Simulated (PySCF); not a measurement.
H4FGaO (SMILES O.[F][GaH2]), singlet, at a GFN2-xTB geometry (such geometries of metal compounds can be far from the true shape); DF-HF/6-31G** in PySCF.

Here is a job for PySCF.
```python
from pyscf import gto, scf

mol = gto.Mole()
mol.atom = '''
    Ga    0.33696365   -0.41230765   -0.02860014
    H     0.70476734   -1.00478347    1.33603898
    H     1.20907143   -0.41056356   -1.28874778
    F    -1.39577202   -0.37236110   -0.35246974
    O     0.07755615    1.66107774    0.39094884
    H    -0.87225431    1.75228917    0.22910954
    H     0.45404149    2.50722288    0.65484052
'''
mol.basis = '6-31g**'
mol.verbose = 4
mol.max_memory = 1800
mol.build()

mf = scf.RHF(mol)
mf = mf.density_fit(auxbasis='def2-universal-jkfit')
mf.kernel()
```

The log (banner, timings and long lists left out):

```
PySCF version 2.14.0

[INPUT] verbose = 4
[INPUT] num. atoms = 7
[INPUT] num. electrons = 52
[INPUT] charge = 0
[INPUT] spin (= nelec alpha-beta = 2S) = 0
[INPUT] symmetry False subgroup None
[INPUT] Mole.unit = angstrom
[INPUT] Symbol           X                Y                Z      unit          X                Y                Z       unit  Magmom
[INPUT]  1 Ga     0.336963650000  -0.412307650000  -0.028600140000 AA    0.636769012434  -0.779148537563  -0.054046431724 Bohr   0.0
[INPUT]  2 H      0.704767340000  -1.004783470000   1.336038980000 AA    1.331817254138  -1.898765572790   2.524747763943 Bohr   0.0
[INPUT]  3 H      1.209071430000  -0.410563560000  -1.288747780000 AA    2.284813867736  -0.775852685126  -2.435380347841 Bohr   0.0
[INPUT]  4 F     -1.395772020000  -0.372361100000  -0.352469740000 AA   -2.637626850131  -0.703660498442  -0.666071275797 Bohr   0.0
[INPUT]  5 O      0.077556150000   1.661077740000   0.390948840000 AA    0.146559882776   3.138982000211   0.738786236316 Bohr   0.0
[INPUT]  6 H     -0.872254310000   1.752289170000   0.229109540000 AA   -1.648321756871   3.311346622341   0.432954283125 Bohr   0.0
[INPUT]  7 H      0.454041490000   2.507222880000   0.654840520000 AA    0.858014065289   4.737964576443   1.237469238068 Bohr   0.0

nuclear repulsion = 213.025756996644
number of shells = 36
number of NR pGTOs = 177
number of NR cGTOs = 80
basis = 6-31g**
ecp = {}

******** <class 'pyscf.df.df_jk.DFRHF'> ********
method = DFRHF
initial guess = minao
damping factor = 0
level_shift factor = 0
DIIS = <class 'pyscf.scf.diis.CDIIS'>
diis_start_cycle = 1
diis_space = 8
diis_damp = 0
SCF conv_tol = 1e-09
SCF conv_tol_grad = None
SCF max_cycles = 50
direct_scf = False
Set gradient conv threshold to 3.16228e-05
Initial guess from minao.
******** <class 'pyscf.df.df.DF'> ********
auxbasis = def2-universal-jkfit
init E= -2098.85488127716
  HOMO = -0.326879445758909  LUMO = 0.0360395956495032  gap/eV = 9.87553
cycle= 1 E= -2099.55115129845  delta_E= -0.696  |g|= 0.656  |ddm|= 2.11
  HOMO = -0.388627348899952  LUMO = 0.0967143088837243  gap/eV = 13.20682
cycle= 2 E= -2099.61213685702  delta_E= -0.061  |g|= 0.409  |ddm|= 0.669
  HOMO = -0.409353048314082  LUMO = 0.0961882736523969  gap/eV = 13.75648
cycle= 3 E= -2099.6371287541  delta_E= -0.025  |g|= 0.0419  |ddm|= 0.245
  HOMO = -0.409070407133268  LUMO = 0.0980646680419879  gap/eV = 13.79985
cycle= 4 E= -2099.63774731595  delta_E= -0.000619  |g|= 0.0128  |ddm|= 0.0622
  HOMO = -0.408600609937166  LUMO = 0.0986822950654629  gap/eV = 13.80387
cycle= 5 E= -2099.63778641275  delta_E= -3.91e-05  |g|= 0.00435  |ddm|= 0.0144
  HOMO = -0.408746066602829  LUMO = 0.0985770512638742  gap/eV = 13.80497
cycle= 6 E= -2099.63779062723  delta_E= -4.21e-06  |g|= 0.000819  |ddm|= 0.00422
  HOMO = -0.408803272070508  LUMO = 0.0985345984081545  gap/eV = 13.80537
cycle= 7 E= -2099.63779105119  delta_E= -4.24e-07  |g|= 0.000284  |ddm|= 0.00167
  HOMO = -0.408794052532419  LUMO = 0.0985415939216505  gap/eV = 13.80531
cycle= 8 E= -2099.63779108192  delta_E= -3.07e-08  |g|= 0.000104  |ddm|= 0.000378
  HOMO = -0.408788474365182  LUMO = 0.0985417239612123  gap/eV = 13.80516
cycle= 9 E= -2099.63779108624  delta_E= -4.31e-09  |g|= 1.64e-05  |ddm|= 0.000178
  HOMO = -0.408789148726967  LUMO = 0.0985413919571494  gap/eV = 13.80517
cycle= 10 E= -2099.63779108632  delta_E= -8.69e-11  |g|= 3.04e-06  |ddm|= 2.65e-05
  HOMO = -0.408788953944474  LUMO = 0.0985414146757995  gap/eV = 13.80516
Extra cycle  E= -2099.63779108633  delta_E= -2.73e-12  |g|= 1.22e-06  |ddm|= 3.86e-06
converged SCF energy = -2099.63779108633
```
